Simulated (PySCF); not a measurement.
PySCF was given this input:
```python
from pyscf import gto, scf, dft

mol = gto.Mole()
mol.atom = '''
    I    -0.93737717    2.25630829   -0.76722226
    Ge   -0.00000000   -0.00000000    0.00000000
    I    -1.74843862   -1.82920992   -0.39393718
    I     0.56773246    0.11521228    2.49452181
    I     2.11808334   -0.54231065   -1.33336237
'''
mol.basis = 'def2-svp'
mol.ecp = {'I': 'def2-svp'}
mol.verbose = 4
mol.build()

mf = dft.RKS(mol)
mf.xc = 'b3lyp'
mf.disp = 'd3bj'
mf = mf.density_fit(auxbasis='def2-universal-jkfit')
mf.kernel()
mf.analyze()
```

Problem. What does this run give for the number of basis functions, HOMO-LUMO gap, dipole moment, nuclear repulsion energy, total energy?

Solution. 
The number of basis functions is 136, the HOMO-LUMO gap comes out as 3.48 eV and the dipole moment is 0.00 D. The nuclear repulsion energy is 1135.7579 Eh. The total energy is -88930.8254 eV.

Problem. Roughly what does it cost on one core?

Solution. roughly 19 core-seconds.
